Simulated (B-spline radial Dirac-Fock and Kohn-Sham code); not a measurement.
## Lr²⁺: non-radiative channels of the 3d3/2 vacancy

System: the Lr²⁺ ion, configuration 1s2 2s2 2p6 3s2 3p6 3d10 4s2 4p6 4d10 4f14 5s2 5p6 5d10 5f14 6s2 6p6 7s1.

The run's input, task.json:

```json
{"items": [{
  "Z": 103,
  "q": 2,
  "cfg": [[1, 0, 2], [2, 0, 2], [2, 1, 6], [3, 0, 2], [3, 1, 6], [3, 2, 10], [4, 0, 2], [4, 1, 6], [4, 2, 10], [4, 3, 14], [5, 0, 2], [5, 1, 6], [5, 2, 10], [5, 3, 14], [6, 0, 2], [6, 1, 6], [7, 0, 1]],
  "A": 266,
  "rrms": 5.9465,
  "do": ["binding", "quiet", "decay"],
  "holes": ["K", "L1", "L2", "L3", "M1", "M2", "M3", "M4", "M5", "N1", "N2", "N3", "N4", "N5", "N6", "N7"]
}]}
```

Command: `python xray_run.py task.json out`

Model: independent-particle rates on relativistic LDA orbitals of the hole state (multipoles up to L = 3, Coulomb Auger matrix elements, transition energies from Dirac-Fock). Program: a radial B-spline solver. Kinetic energies are configuration averages from the vacuum level; the two-hole energies are estimated from single-hole states.

```
transition  kinetic energy (eV)  width (meV)  share (%)
   M4-M5O4                72.78          215        4.4
   M4-M5O6                244.8          257        5.2
   M4-N1N4               1734.6          125        2.6
   M4-N2N4               1951.8          113        2.3
   M4-N1N6               2246.8         87.3        1.8
   M4-N3N4               2395.2          203        4.1
   M4-N2N6               2460.7         79.7        1.6
   M4-N4N4               2725.5          193        3.9
   M4-N4N5               2803.2          371        7.6
   M4-N4N6               3242.7          243        5.0
   M4-N4N7               3260.2          282        5.8
   M4-N5N6               3317.4          300        6.1
   M4-N6N6               3753.4          297        6.1
   M4-N6N7               3773.5          843       17.2
   M4-N4O5               3775.9         78.8        1.6
   M4-N6O7               4447.1         99.2        2.0
```

The listed channels hold 77 % of the non-radiative rate. Summed by principal shells, of 4.90 eV in all: MNN 67.5 %, MNO 19.4 %, MMO 10.8 %, MOO 1.4 %, MNP 0.6 %, MMP 0.2 %.

Values without a named source are computed, but for edge energies of neutral atoms, which are taken from tables.
